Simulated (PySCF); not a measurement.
# Highest orbital energy against ionisation energy along the halogens

Calculated with PySCF 2.14, no spin-orbit coupling. Each cell gives −ε(HOMO) / ΔSCF in eV; NIST values include spin-orbit coupling, (s) semi-empirical, (t) theoretical.

```csv
species,UHF,LDA,PBE,PBE0,r2SCAN,NIST (lowest levels)
"F⁺ (ANO-RCC-VTZP, spin-free X2C)",35.725 / 33.479,26.150 / 35.283,26.445 / 35.452,29.050 / 35.301,27.063 / 35.170,34.971
"Cl⁺ (ANO-RCC-VTZP, spin-free X2C)",23.648 / 22.606,18.308 / 23.953,18.350 / 23.842,19.937 / 23.844,18.700 / 23.813,23.814
"Br⁺ (ANO-RCC-VTZP, spin-free X2C)",21.103 / 20.265,16.606 / 21.656,16.503 / 21.381,17.914 / 21.399,16.878 / 21.459,21.591
"I⁺ (ANO-RCC-VTZP, spin-free X2C)",18.412 / 17.718,14.734 / 19.077,14.579 / 18.770,15.790 / 18.791,14.864 / 18.790,19.131
"At⁺ (ANO-RCC-VTZP, spin-free X2C)",17.333 / 16.690,13.990 / 18.112,13.781 / 17.768,14.916 / 17.773,14.027 / 17.708,17.88 ± 0.02 (s)
```

Q: How far is −ε(HOMO) from ΔSCF on average for each method, and why?

A: UHF 1.09 eV; LDA -5.66 eV; PBE -5.51 eV; PBE0 -3.90 eV; r2SCAN -5.08 eV. Hartree-Fock orbital energies lack relaxation and so exceed the ΔSCF value; semilocal functionals have convex E(N) from self-interaction, so their HOMO lies far too high; exact exchange moves hybrids part of the way back.

Run times: of two of the runs behind this (PySCF), the shorter took 0.14 s of wall time and the longer 0.46 s, on one thread of Arm Neoverse N1. The hosts were shared, so the times are rough. Work shared with other runs, such as the integrals, isn't counted.
